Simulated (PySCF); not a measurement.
Compound: Br2Cl2Si.
Atom-mapped SMILES: `[Cl:1][Si:2]([Cl:3])([Br:4])[Br:5]`

The closed-shell ground state was solved at several levels (PySCF, density fitting, gas phase). Geometry: PBE0-D3(BJ)/def2-TZVP; no solvent, vibrations or thermal averaging. The calculation is non-relativistic and has no spin–orbit coupling, an omission that weighs most on bromine.

```csv
level,basis functions,HOMO (eV),LUMO (eV),gap (eV),dipole (D)
wB97X-D/pcSseg-2,255,-10.72,0.49,11.21,0.27
B97-2/pcSseg-2,255,-8.64,-1.34,7.30,0.26
PBE0/pcSseg-2,255,-8.90,-1.29,7.61,0.25
```

Estimate the row for KT3/pcSseg-2, a basis of 255 functions; the other rows only guide the guess.

HOMO -7.69 eV, LUMO -2.28 eV, gap 5.41 eV, dipole 0.29 D.

Over all these levels, which gives the widest orbital gap and which the narrowest?

wB97X-D/pcSseg-2 (range-separated hybrid) has the widest, 11.21 eV, and KT3/pcSseg-2 (GGA) the narrowest, 5.41 eV. From the narrowest to the widest the HOMO moves by -3.03 eV and the LUMO by +2.77 eV.

In the pcSseg-2 basis, how does the gap go with the fixed share of exact exchange?

KT3 (0 %) 5.41 eV; B97-2 (21 %) 7.30 eV; PBE0 (25 %) 7.61 eV. Each rise in the share widens the gap here.

How far do the dipole and the HOMO energy spread over the levels?

The dipole runs from 0.25 to 0.29 D (mean 0.27 D) and the HOMO from -10.72 to -7.69 eV.

Wall-clock times with 5 atoms in the input: B97-2/pcSseg-2 NMR shielding, 58 s; KT3/pcSseg-2 NMR shielding, 61 s; PBE0/pcSseg-2 NMR shielding, 65 s; wB97X-D/pcSseg-2 NMR shielding, 83 s. They ran on one thread of Arm Neoverse N1. This isn't a like-for-like benchmark. The hosts were shared with other jobs, which can slow a run.
